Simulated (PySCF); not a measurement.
Work out the structure from these simulated measurements.

Formula: C6H11PSe.

- NMR, other nuclei: isotropic shieldings of nuclei other than C and H, by class: 283 (1 P), 2166 (1 Se) ppm [GIAO PBE0/pcSseg-1]
- Triplet: lowest triplet excitation (Tamm–Dancoff): 3.94 eV [TDA B3LYP/def2-SVPD]
- UV, first state: lowest singlet excitation: 4.14 eV (300 nm, f = 0.013) [TDDFT B3LYP/def2-SVPD]
- 13C NMR: chemical shifts (computed TMS as zero) by class: 153.8 (1 C), 135.3 (1 C), 37.6 (1 C), 34.5 (1 C), 18.7 (1 C), 12.6 (1 C) ppm [GIAO PBE0/pcSseg-1]
- Dipole: 5.63 D [B3LYP/def2-SVPD]
- UV, strongest line: among the 10 lowest singlet transitions: S7 at 5.41 eV (229 nm, f = 0.047) [TDDFT B3LYP/def2-SVPD]
- Rotational structure: rotational constants A, B, C: 2.373, 0.667, 0.552 GHz [PBE0-D3(BJ)/def2-SVP]
- Valence photoelectron: vertical ionisation energy: 7.92 eV [ΔSCF B3LYP/def2-SVPD]
- Polarisability: 129.8 au [B3LYP/def2-SVPD]
- 1H NMR: chemical shifts (computed TMS as zero) by class: 7.82 (1 H), 2.34 (1 H), 2.33 (1 H), 2.30 (1 H), 1.99 (3 H), 1.84 (3 H), 1.64 (1 H) ppm [GIAO PBE0/pcSseg-1]

Gas-phase values; electronic properties from PySCF, density fitting. Levels stand in brackets. The structure is a single PBE0-D3(BJ)/def2-SVP conformer in the gas phase; no vibrational or solvent corrections. The calculation is non-relativistic and has no spin–orbit coupling, an omission that weighs most on selenium. NMR classes are plain means over equivalent atoms (diastereotopic ones count apart unless rotation or inversion swaps them), as if these changed places fast.

Problem. Propose a structure and show how it fits.

Solution. Numbering: `[CH3:1][C:2]1=[C:3]([CH3:4])[P@@H:5](=[Se:6])[CH2:7][CH2:8]1`. 6 carbons fall into 6 classes; from least to most shielded: fully substituted alkene carbon [C2] (153.8 ppm), fully substituted alkene carbon [C3] (135.3 ppm), allylic carbon [C8] (37.6 ppm), ring sp3 carbon bound to phosphorus [C7] (34.5 ppm), allylic carbon [C1] (18.7 ppm), allylic carbon [C4] (12.6 ppm). Hydrogen classes from least to most shielded: 1 H on a phosphorus bonded to 2 C, Se and H, P5 (7.82 ppm), 1 H on an allylic carbon, C8 (2.34 ppm), 1 H on an allylic carbon, C8 (2.33 ppm), 1 H on an sp3 carbon bound to phosphorus, C7 (2.30 ppm), 3 H on an allylic carbon, C4 (1.99 ppm, a mean of values up to 1.2 ppm apart in this geometry), 3 H on an allylic carbon, C1 (1.84 ppm, a mean of values up to 0.7 ppm apart in this geometry), 1 H on an sp3 carbon bound to phosphorus, C7 (1.64 ppm). The other shieldings belong to: 283 ppm, phosphorus bonded to 2 C, Se and H [P5]; 2166 ppm, selenium bonded to P [Se6]. S1 is mainly HOMO→LUMO (weight 0.77); the largest Löwdin shares of the orbital it empties are 0.77 on the selenium bonded to P and 0.16 on the phosphorus bonded to 2 C, Se and H, of the orbital it fills 0.28 on a fully substituted alkene carbon, 0.23 on a fully substituted alkene carbon, 0.11 on the phosphorus bonded to 2 C, Se and H and 0.06 on the selenium bonded to P. The optimised geometry has point group C1 and is an asymmetric top. Structure: `CC1=C(C)[P@@H](=[Se])CC1`. Computed isomers that give other values at the same levels: `[Se]=[P@]12CC[C@H](CC1)C2` (lowest singlet excitation: 4.80 eV (258 nm, f = 0.003)); `C#CC[P@@](C)(=[Se])CC` (rotational constant A: 1.687 GHz; this holds for the one conformer computed); `CCC1=CC[P@@H](=[Se])C1` (lowest singlet excitation: 4.52 eV (274 nm, f = 0.000)). The assignments are read from this structure; whether some other isomer fits the data as well wasn't checked. The mirror image fits equally.

Wall-clock times with 19 atoms in the input: PBE0/pcSseg-1 NMR shielding, 92 s; TDDFT B3LYP/def2-SVPD (3 runs), 3.1 to 11 min each; PBE0-D3(BJ)/def2-SVP geometry optimisation (2 runs), 3 to 7.2 min each. They ran on one thread of various Arm Neoverse processors. Each time covers all that its run computed. The hosts were shared, so the times are rough.
